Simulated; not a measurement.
One change: `C=C(Cl)[SeH]` becomes `C=C(F)[SeH]`.

PBE0-D4/def2-TZVP geometries, multiplicity 1. Each molecule was computed in one conformer, which needn't be the lowest.

Scalar relativity is left out up to krypton.

```tsv
property	`C=C(Cl)[SeH]`
HOMO energy (B3LYP/def2-TZVPP) / eV	-6.61
LUMO energy (B3LYP/def2-TZVPP) / eV	-0.91
HOMO–LUMO gap (ωB97M-V/def2-TZVPP) / eV	10.35
size of the dipole moment (ωB97M-V/def2-TZVPP) / D	0.76
HOMO energy (ωB97M-V/def2-TZVPP) / eV	-8.96
HOMO–LUMO gap (PBE0/def2-TZVPP) / eV	6.14
```

(1) Give the same properties after the change, and the shifts. (Best estimate.)

## Answers

(1) The program gave:
| property | `C=C(F)[SeH]` | shift |
| --- | --- | --- |
| HOMO energy (B3LYP/def2-TZVPP) / eV | -6.71 | -0.10 |
| LUMO energy (B3LYP/def2-TZVPP) / eV | -0.67 | 0.24 |
| HOMO–LUMO gap (ωB97M-V/def2-TZVPP) / eV | 10.72 | 0.37 |
| size of the dipole moment (ωB97M-V/def2-TZVPP) / D | 0.85 | 0.09 |
| HOMO energy (ωB97M-V/def2-TZVPP) / eV | -9.09 | -0.13 |
| HOMO–LUMO gap (PBE0/def2-TZVPP) / eV | 6.52 | 0.38 |

With PBE0 the HOMO falls by 0.11 eV and the LUMO rises by 0.28 eV, so the gap widens by about 0.39 eV. PBE moves the HOMO by -0.07 eV and ωB97M-V by -0.13 eV. Dipoles are sizes alone; their direction can turn.

B3LYP here is the variant with VWN-RPA as its local correlation; programs differ in this.

Spin–orbit coupling is left out; it splits and shifts lone-pair levels of the heavy atoms by tenths of an eV.

Positive LUMOs are unbound, so they and the gaps depend on the basis.

Wall-clock times of runs on species here (7 atoms): PBE0-D4/def2-TZVPP single point (2 runs), 1.6 to 4.2 s each; B97M-V/def2-TZVPP single point (2 runs), 4.2 to 13 s each; wB97M-V/def2-TZVPP single point (2 runs), 6 to 16 s each; PBE0-D4/def2-TZVP relaxation (2 runs), 17 to 38 s each; PBE0-D4/def2-TZVP vibrational analysis (2 runs), 60 s to 2.5 min each. They ran on 2 to 4 threads of Arm Neoverse V1 (where recorded). Some hosts were shared, so the times are rough. The program was a development build.
